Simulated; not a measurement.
Reaction (formal exchange of groups at a Ga–C bond): `[CH3][Ga]([CH3])[NH2]` + `CC1C=N1` → `[CH3][GaH][NH2]` + `CC1(C)C=N1`

Gas-phase electronic energies from the program, PBE0-D4/def2-TZVP geometries. CCSD(T)/CBS is the MP2 limit (def2-TZVPP, def2-QZVPP) plus CCSD(T) − MP2 in def2-TZVPP, frozen cores. DFT in def2-TZVPP. B3LYP here is the variant with VWN-RPA as its local correlation; programs differ in this. For Ga outer-core shells are correlated without core-valence functions, which leaves a few kJ/mol of doubt a bond. Scalar relativity is left out up to krypton. Each species was taken in one conformer, which may not be the lowest.

`[CH3][Ga]([CH3])[NH2]`:

Cartesian coordinates in Å:
```
C 1.247 0.558 1.332
Ga -0.064 0.105 -0.062
C -0.551 -1.708 -0.649
N -0.906 1.496 -0.889
H 1.342 1.637 1.462
H 0.956 0.121 2.290
H 2.231 0.154 1.081
H -0.933 -2.295 0.191
H -1.313 -1.689 -1.429
H 0.325 -2.234 -1.037
H -0.741 2.465 -0.675
H -1.595 1.390 -1.614
```

`CC1C=N1`:

Z-matrix (Å, degrees):
```
C
C 1 1.499
H 1 1.093 2 110.9
H 1 1.092 2 111.0 3 120.2
H 1 1.094 2 110.9 3 -119.6
C 2 1.443 1 123.2 3 -141.1
N 2 1.527 1 118.6 3 -82.8
H 2 1.089 1 115.5 3 58.5
H 6 1.084 2 152.6 1 -76.7
```

`[CH3][GaH][NH2]`:

Cartesian coordinates in Å:
```
C 0.518 1.317 -0.483
Ga -0.106 -0.543 -0.501
N -0.602 -1.297 1.079
H -0.115 1.938 -1.122
H 1.535 1.382 -0.876
H 0.508 1.736 0.524
H -0.227 -1.470 -1.758
H -0.934 -2.241 1.171
H -0.577 -0.822 1.965
```

`CC1(C)C=N1`:

Cartesian coordinates in Å:
```
C 1.280 0.066 -0.542
C -0.061 -0.228 0.073
C -1.106 0.834 -0.127
C -0.198 -1.220 1.115
N -0.539 -1.678 0.004
H 1.721 0.967 -0.104
H 1.974 -0.762 -0.394
H 1.178 0.239 -1.618
H -0.798 1.777 0.334
H -2.061 0.536 0.308
H -1.260 1.024 -1.194
H -0.128 -1.555 2.144
```

Question: Is it downhill or uphill in electronic energy at CCSD(T)/CBS, and by how much? (Estimate.)

Answer: the program gave: Uphill: ΔE = +21.2 kJ/mol.

Question: What do these levels give: r2SCAN-D4, PBE, PBE0, B3LYP, CCSD/def2-TZVPP, HF/CBS(def2)? (Best estimate.)

Answer: The calculation gave: r2SCAN-D4 17.5, PBE 19.2, PBE0 18.6, B3LYP 20.8, CCSD/def2-TZVPP 20.5, HF/CBS(def2) 15.5 kJ/mol.

Largest T1 diagnostic among the species: 0.013.

In def2-TZVPP, CCSD(T) changes the Hartree–Fock value by +3.9 kJ/mol (the triples alone add −0.4 kJ/mol) and MP2 changes it by +4.4 kJ/mol.

Wall-clock times of runs on species here (9 to 12 atoms): PBE0-D4/def2-TZVPP single point (4 runs), 1.9 to 3.4 s each; r2SCAN-D4/def2-TZVPP single point (4 runs), 3.3 to 5.5 s each; MP2/def2-QZVPP single point (4 runs), 19 to 38 s each; PBE0-D4/def2-TZVP relaxation (4 runs), 16 to 69 s each; CCSD(T)/def2-TZVPP single point (4 runs), 57 s to 3.8 min each; PBE0-D4/def2-TZVP vibrational analysis (3 runs), 97 s to 3 min each. They ran on 2 to 4 threads of Arm Neoverse V1 or Arm Neoverse V2 (where recorded). Some hosts were shared, so the times are rough. The program was a development build.
